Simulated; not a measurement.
A geometry optimisation was started from the structure below. Mo3S2, start arrangement: zigzag chain, atoms in the order Mo-Mo-S-Mo-S.

```xyz
5

Mo    -0.5477     0.0000    -4.7647
Mo     0.8215     0.0000    -2.3823
S     -0.5477     0.0000     0.0000
Mo     0.8215     0.0000     2.3823
S     -0.5477     0.0000     4.7647
```
Charge 0, spin multiplicity 1.

The numbers are results of B3LYP (VWN5)-D3(BJ)/def2-TZVP with def2 ECPs, restricted as run, not measurements.

After 18 energy evaluations the energy has fallen by 233.3 kcal/mol and the atoms rearrange to a network that is planar, 5 bonds (1 Mo with 1 neighbour, 2 Mo with 3 neighbours, 1 S with 1 neighbour, 1 S with 2 neighbours). Against the start: Newly counted as bonds: Mo2–Mo4 (4.76 → 2.96 Å). The end point (Cs): first-order saddle, 89i cm⁻¹. The lowest imaginary mode moves mainly S5, Mo4. The symmetry of the start probably held the run here.
Displaced along the imaginary mode, the structure relaxes by a further 63.6 kcal/mol and now the atoms rearrange to a network that is three-dimensional, 6 bonds (1 Mo with 2 neighbours, 1 Mo with 3 neighbours, 1 Mo with 4 neighbours, 1 S with 1 neighbour, 1 S with 2 neighbours). No longer counted as bonds: Mo2–S3 (2.64 → 3.36 Å). Newly counted as bonds: Mo1–Mo4 (4.81 → 2.66 Å), Mo1–S5 (6.90 → 2.42 Å). The end point (C1): minimum.

Final geometry:
```xyz
5

Mo     1.6383    -0.4863    -1.0446
Mo    -0.2290     0.2483    -1.6279
S     -2.2003     1.1043     0.9507
Mo    -0.1663     0.4705     0.6604
S      0.9572    -1.4621     1.0614
```

Another start of this set ends 9.35 kcal/mol lower at this level (three-dimensional, 8 bonds (1 Mo with 3 neighbours, 2 Mo with 4 neighbours, 1 S with 2 neighbours, 1 S with 3 neighbours); Cs). Spin–orbit coupling is left out, which matters for heavy atoms. The multiplicity was held at 1; other spin states were not compared, and one may lie lower. Bonds are judged by distance (1.2 times the sum of covalent radii, 1.32 for bridging hydrogen, 1.5 where pieces are held stiffly; atoms across a flat four-ring of two O, N, S or halogen bridges, and doubly bridged s-block atoms, are not joined).
